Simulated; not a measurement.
All-electron atom: Ge III in [Ar] 3d10 4s2 (the NIST ground configuration). Method: scalar-relativistic Kohn-Sham, exchange-only B88, spin-polarised, spherical densities, point nucleus; computed with a radial shooting solver on a logarithmic mesh with Libxc functionals.

Local quantities along the radius. ELF = 1/(1 + alpha^2) is the electron localisation function; alpha = (tau - tau_W)/tau_unif compares the Pauli kinetic energy density with that of the uniform gas (summed over spins); -r V(r) is the screened charge that the Kohn-Sham potential of spin up presents (atomic units); s = |grad rho|/(2 (3 pi^2)^(1/3) rho^(4/3)) is the reduced gradient. tau is taken from the large components.

| r (bohr) | ELF | alpha | -r V(r) | s |
|---|---|---|---|---|
| 0.003529 | 1.000 | 0.01975 | 31.58 | 0.4708 |
| 0.004043 | 1.000 | 0.02048 | 31.52 | 0.4652 |
| 0.004632 | 1.000 | 0.02141 | 31.44 | 0.4616 |
| 0.005307 | 0.999 | 0.02259 | 31.35 | 0.4599 |
| 0.00608 | 0.999 | 0.02407 | 31.25 | 0.4602 |
| 0.006966 | 0.999 | 0.02594 | 31.13 | 0.4624 |
| 0.007981 | 0.999 | 0.02830 | 31.00 | 0.4667 |
| 0.009143 | 0.999 | 0.03132 | 30.85 | 0.4732 |
| 0.01039 | 0.999 | 0.03496 | 30.68 | 0.4815 |
| 0.01191 | 0.998 | 0.03998 | 30.49 | 0.4928 |
| 0.01364 | 0.998 | 0.04666 | 30.27 | 0.5070 |
| 0.01563 | 0.997 | 0.05570 | 30.02 | 0.5244 |
| 0.0179 | 0.995 | 0.06821 | 29.74 | 0.5455 |
| 0.02051 | 0.993 | 0.08597 | 29.43 | 0.5707 |
| 0.0235 | 0.988 | 0.1118 | 29.07 | 0.6003 |
| 0.02692 | 0.978 | 0.1505 | 28.68 | 0.6342 |
| 0.03085 | 0.958 | 0.2097 | 28.25 | 0.6719 |
| 0.03506 | 0.920 | 0.2955 | 27.79 | 0.7086 |
| 0.04017 | 0.840 | 0.4366 | 27.27 | 0.7437 |
| 0.04602 | 0.702 | 0.6516 | 26.68 | 0.7646 |
| 0.05272 | 0.525 | 0.9517 | 26.05 | 0.7544 |
| 0.0604 | 0.374 | 1.293 | 25.35 | 0.6947 |
| 0.0692 | 0.298 | 1.536 | 24.59 | 0.5816 |
| 0.07928 | 0.301 | 1.525 | 23.78 | 0.4456 |
| 0.09083 | 0.381 | 1.276 | 22.92 | 0.3385 |
| 0.1041 | 0.520 | 0.9609 | 22.02 | 0.2922 |
| 0.1183 | 0.655 | 0.7258 | 21.11 | 0.3014 |
| 0.1355 | 0.754 | 0.5716 | 20.08 | 0.3500 |
| 0.1552 | 0.797 | 0.5051 | 19.00 | 0.4238 |
| 0.1779 | 0.786 | 0.5224 | 17.88 | 0.5129 |
| 0.2038 | 0.702 | 0.6521 | 16.71 | 0.6048 |
| 0.2335 | 0.518 | 0.9639 | 15.51 | 0.6684 |
| 0.2675 | 0.315 | 1.475 | 14.27 | 0.6399 |
| 0.3064 | 0.228 | 1.838 | 13.02 | 0.4785 |
| 0.3511 | 0.282 | 1.597 | 11.78 | 0.2888 |
| 0.399 | 0.444 | 1.119 | 10.66 | 0.2118 |
| 0.4572 | 0.632 | 0.7632 | 9.470 | 0.2369 |
| 0.5238 | 0.739 | 0.5949 | 8.307 | 0.3149 |
| 0.6001 | 0.773 | 0.5421 | 7.219 | 0.4138 |
| 0.6875 | 0.757 | 0.5670 | 6.250 | 0.5261 |
| 0.7876 | 0.692 | 0.6672 | 5.422 | 0.6518 |
| 0.9024 | 0.572 | 0.8656 | 4.737 | 0.7883 |
| 1.034 | 0.413 | 1.193 | 4.181 | 0.9194 |
| 1.184 | 0.275 | 1.622 | 3.739 | 1.011 |
| 1.346 | 0.211 | 1.934 | 3.413 | 1.036 |
| 1.542 | 0.217 | 1.900 | 3.149 | 1.028 |
| 1.767 | 0.302 | 1.521 | 2.950 | 1.068 |
| 2.024 | 0.459 | 1.085 | 2.791 | 1.224 |
| 2.319 | 0.633 | 0.7606 | 2.657 | 1.534 |
| 2.657 | 0.761 | 0.5601 | 2.541 | 2.050 |
| 3.044 | 0.833 | 0.4480 | 2.444 | 2.888 |
| 3.488 | 0.865 | 0.3958 | 2.365 | 4.294 |
| 3.996 | 0.868 | 0.3902 | 2.302 | 6.783 |
| 4.542 | 0.845 | 0.4291 | 2.251 | 11.12 |
| 5.203 | 0.776 | 0.5380 | 2.204 | 20.32 |
| 5.961 | 0.624 | 0.7761 | 2.164 | 40.72 |

On this mesh the ELF has minima near r = 0.069, 0.31, 1.3 bohr, which separate the shells, and maxima near 0.16 (0.80), 0.60 (0.77), 4.0 (0.87).

Timing: the calculation behind this took 0.26 s of wall time on one thread (processor not recorded).
